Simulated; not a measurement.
Isoelectronic series with 24 electrons, each ion in its NIST ground configuration. Method: non-relativistic Kohn-Sham, TPSS, spin-polarised, spherical densities, point nucleus; open shells are filled with parallel spins first (spin-orbit coupling, left out, can overturn this in heavy ions); meta-GGA in the generalised Kohn-Sham scheme; computed with a radial shooting solver on a logarithmic mesh with Libxc functionals. Total energies (hartree) and mean radii <r> (bohr) (* marks an orbital that is empty in some or all of the ions):

ion    configuration  E (hartree)  4p up*  4s down*  4s up*  3d down   3d up  3p down
Th66+       [Ar] 3d6  -20025.5762  0.3073    0.3146  0.3142   0.1369  0.1366   0.1589
Np69+       [Ar] 3d6  -21463.6322  0.2954    0.3027  0.3022   0.1318  0.1315   0.1531
Cm72+       [Ar] 3d6  -22951.6917  0.2844    0.2916  0.2912   0.1269  0.1267   0.1477
Es75+       [Ar] 3d6  -24489.7542  0.2742    0.2813  0.2809   0.1225  0.1222   0.1426
No78+       [Ar] 3d6  -26077.8195  0.2647    0.2717  0.2713   0.1183  0.1181   0.1379
Db81+       [Ar] 3d6  -27715.8872  0.2558    0.2627  0.2624   0.1144  0.1142   0.1334
Hs84+       [Ar] 3d6  -29403.9573  0.2475    0.2543  0.2540   0.1108  0.1106   0.1293

Time and hardware: 7 timed runs behind this took 0.1 s of wall time each, on one thread (processor not recorded).
